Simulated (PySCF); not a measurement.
Species: C6H8ClNSi.
Atom-mapped SMILES: `[CH3:1]/[N:2]=[CH:3]/[C:4]1=[CH:5][CH:6]=[C:7]([Cl:8])[SiH2:9]1`

NICS = −σ at a ghost point: NICS(0) at the centroid of the ring atoms, NICS(1) 1 Å to either side along the normal of their mean plane, zz for the tensor component along that normal. Level: GIAO PBE0/pcSseg-1 (PySCF, non-relativistic, gas phase) on the GFN2-xTB geometry, one conformer.

Ring bond lengths (Å), with Mayer bond orders in brackets: C4–C5 1.354 (1.68), C5–C6 1.442 (1.12), C6–C7 1.344 (1.72), C7–Si9 1.913 (0.76), Si9–C4 1.890 (0.84).

Problem. Give the NICS values of each ring in ppm.

Solution. 
```tsv
ring	type	NICS(0)	NICS(1), two faces	NICS(1)zz, two faces	rms pucker (Å)	centre to ring atoms, mean (Å)
C4–C5–C6–C7–Si9	5-membered ring with Si; formal bonds 2 double, 3 single	1.7	-1.0 / -1.0	4.9 / 4.9	0.00	1.34
```

Problem. What can be read from them?

Solution. 
- C4–C5–C6–C7–Si9: mean NICS(1)zz 4.9 ppm, deshielded. Si9 has four or more neighbours, so the value isn't read as a sign of a π ring current.

Problem. How shielded are the nuclei of the rings and their hydrogens (means over atoms taken as equivalent)?

Solution. 
```
        atoms                      environment  σ isotropic (ppm)  principal values of the symmetric part, first atom (ppm)
           C4  fully substituted alkene carbon               35.6                                        -46.9, 22.7, 130.9
           C5                 alkene CH carbon               31.0                                        -79.2, 30.4, 141.8
           C6                 alkene CH carbon               36.9                                        -73.6, 56.0, 128.2
           C7              vinylic C–Cl carbon               27.4                                        -75.1, 36.5, 120.8
          Si9                     SiH2 silicon              398.0                                       357.1, 391.4, 445.6
      H on C5                 vinylic hydrogen              24.72                                          22.3, 24.1, 27.8
      H on C6                 vinylic hydrogen              24.77                                          21.7, 23.7, 28.9
H on Si9 (×2)                    Si–H hydrogen              27.06                                          23.4, 26.0, 31.8
```

Hardware: an Arm Neoverse V2 with one thread, no GPU, shared host. Cost: 39 s wall, 0.92 GiB resident at most. This is the whole shielding run at PBE0/pcSseg-1, SCF included.

Conformer computed: `[CH3:1]/[N:2]=[CH:3]/[C:4]1=[CH:5][CH:6]=[C:7]([Cl:8])[SiH2:9]1`: N2–C3–C4–C5 180°.
